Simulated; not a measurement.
Reactions of C4H11B (`CBC(C)C`).

Isolated molecules relaxed with PBE0-D4/def2-TZVP; ΔE leaves out vibrations. CBS: MP2 limit from def2 TZ/QZ plus the TZ coupled-cluster correction, frozen cores. This one scheme is used for every species. Triplets are unrestricted, without spin–orbit coupling. Each species was taken in one conformer, which may not be the lowest.

Q: Order these by ΔE at CCSD(T)/CBS, lowest first. (Best estimate.)
A. `CBC(C)C` + `NB(O)F` → `CC(C)OB(N)F` + `BC`
B. `CBC(C)C` + H₂O → `CC(C)BO` + CH₄
C. `CBC(C)C` → `CBCC` + `[CH2]` (triplet)
D. `CBC(C)C` + CH₃NH₂ → `CBNC` + `CCC`

A: D (-37.3 kcal/mol), B (-33.5 kcal/mol), A (+13.9 kcal/mol), C (+103.1 kcal/mol).

Largest T1 diagnostic: 0.011, for `CBNC`.

Wall-clock times of runs on species here: PBE0-D4/def2-TZVP vibrational analysis (12 runs), 0.8 s to 4.8 min each. They ran on 2 to 4 threads of AMD EPYC 7R13 or Arm Neoverse V1 (where recorded), plus one NVIDIA H100 GPU for 2 of the runs. Some shared hosts and GPUs; development build.
